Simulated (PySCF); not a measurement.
## Spinor energies of Mt(89+) (meitnerium, charge +89)

Start: [Ar] 3d2; 3d3/2 filled at m_j = +1/2, +3/2. Calculated with PySCF 2.14 in an even-tempered Gaussian basis (14 s from 41 bohr⁻², ratio 2.8; 13 p from 53 bohr⁻², ratio 2.8; 8 d from 53 bohr⁻², ratio 2.8; 3 f from 160 bohr⁻², ratio 3): generalised Hartree-Fock with the X2C-1e Hamiltonian and a Gaussian nucleus; one run each with spin-orbit coupling (SO) switched off, then screened by Boettger's factors.

```tsv
spinor shell	electrons	ε, spin-free (eV)	ε, screened SO (eV)	weight of nominal j (screened SO)	rms radius, screened SO (bohr)
1s1/2	2	-187179.0	-186925.5	1.000	0.0114
2s1/2	2	-44330.8	-44245.9	1.000	0.0464
2p1/2	2	-36043.3	-43258.8	1.000	0.0381
2p3/2	4	-36043.3	-33868.3	1.000	0.0498
3s1/2	2	-17063.4	-17037.3	1.000	0.116
3p1/2	2	-14717.9	-16645.1	1.000	0.109
3d3/2	2	-13418.2	-13684.9	1.000	0.109
```

Q: Where does 3p3/2 lie, and what is the 3p spin-orbit splitting (screened SO)?

A: At -14107.3 eV, 2537.8 eV above 3p1/2.

```json
{"quantity": "E (hartree)", "spin-free": "-33046.50081", "screened SO": "-33348.24922"}
{"quantity": "M_J", "spin-free": "2", "screened SO": "2"}
{"quantity": "⟨J²⟩", "spin-free": "8.000", "screened SO": "6.001"}
{"quantity": "⟨L²⟩", "spin-free": "12.000", "screened SO": "10.286"}
{"quantity": "⟨S²⟩", "spin-free": "2.000", "screened SO": "1.832"}
```

Each row is a mean over spinors that exchange with the open shell spreads, by up to 61.181 eV (3p1/2).

Breit and QED terms are absent; they matter most for the inner s and p1/2 levels.

Densities and radii are taken from the X2C orbitals without a picture-change correction, which distorts them close to the nucleus.

Without spin-orbit coupling the j labels of p, d and f shells carry no meaning; the spin-free column gives the mean over the occupied spinors of each nl shell, and its ⟨J²⟩ belongs to a mixture of degenerate components.

Time and hardware: of two timed runs behind this, the shorter took 6.5 s of wall time and the longer 15 s, on one thread of Arm Neoverse N1. The hosts were shared with other jobs. Work shared with other runs, such as the integrals, isn't counted.
